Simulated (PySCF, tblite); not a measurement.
Isomers of C4H12O2SSi, one GFN2-xTB conformer each. Single-point energies are computed at PBE0/pcSseg-1 (PySCF, gas phase, no added dispersion term), electronic only.

Question: Rank them by PBE0/pcSseg-1 energy, lowest first (kJ/mol).
A. `[CH3:1][O:2][SiH2:3][O:4][CH2:5][C@H:6]([CH3:7])[SH:8]` with C1–O2–Si3–O4 178°, O2–Si3–O4–C5 177°, Si3–O4–C5–C6 -179°, O4–C5–C6–C7 -177°, C5–C6–S8–H -47°
B. `[CH3:1][O:2][SiH2:3][O:4][C@H:5]([CH3:6])[CH2:7][SH:8]` with C1–O2–Si3–O4 -172°, O2–Si3–O4–C5 -82°, Si3–O4–C5–C6 177°, O4–C5–C7–S8 62°, C5–C7–S8–H -62°
C. `[CH3:1][O:2][Si@H:3]([CH3:4])[O:5][CH2:6][CH2:7][SH:8]` with C1–O2–Si3–C4 -62°, O2–Si3–O5–C6 -38°, Si3–O5–C6–C7 -77°, O5–C6–C7–S8 73°, C6–C7–S8–H 50°

Answer: C (0.0), B (34.5), A (48.0).

As drawn, the lowest has an Si–C bond, which the highest lacks. GFN2-xTB itself gives, in the same order: 53.2, 0.0, 7.7. GFN2-xTB puts CO[SiH2]O[C@H](C)CS lowest instead; measured from each level's own lowest isomer, the values differ by up to 53.2 kJ/mol (CO[Si@H](C)OCCS: 53.2 against 0.0).

Which frontier levels, dipoles and rotational constants go with these structures?

```tsv
SMILES	HOMO (eV, PBE0/pcSseg-1)	LUMO (eV)	dipole (D)	A, B, C (MHz)
CO[Si@H](C)OCCS	-6.71	0.75	1.38	1951, 932.9, 739.0
CO[SiH2]O[C@H](C)CS	-6.51	0.73	2.63	1916, 995.3, 722.5
CO[SiH2]OC[C@H](C)S	-6.59	0.54	3.00	3185, 580.4, 512.5
```

What happens when harmonic zero-point energies from GFN2-xTB frequencies are added?

```json
{"SMILES": "CO[Si@H](C)OCCS", "ZPE (kJ/mol)": "406.6", "electronic (kJ/mol)": "0.0", "with ZPE (kJ/mol)": "0.0"}
{"SMILES": "CO[SiH2]O[C@H](C)CS", "ZPE (kJ/mol)": "403.9", "electronic (kJ/mol)": "34.5", "with ZPE (kJ/mol)": "31.8"}
{"SMILES": "CO[SiH2]OC[C@H](C)S", "ZPE (kJ/mol)": "404.1", "electronic (kJ/mol)": "48.0", "with ZPE (kJ/mol)": "45.5"}
```

The zero-point energies span 2.7 kJ/mol. The order is unchanged.

As an exercise, what shares would exp(−E/RT) give at 1000 K from these electronic energies alone (no entropy, no degeneracies)?

RT = 8.314 kJ/mol: CO[Si@H](C)OCCS 98.1 %, CO[SiH2]O[C@H](C)CS 1.5 %, CO[SiH2]OC[C@H](C)S 0.3 %.

Wall time of the runs with 20 atoms in the input: PBE0/pcSseg-1 NMR shielding in PySCF (3 runs), 72 to 74 s each. They ran on one thread of Arm Neoverse N1. Each time covers all that its run computed. The hosts were shared, so the times are rough.
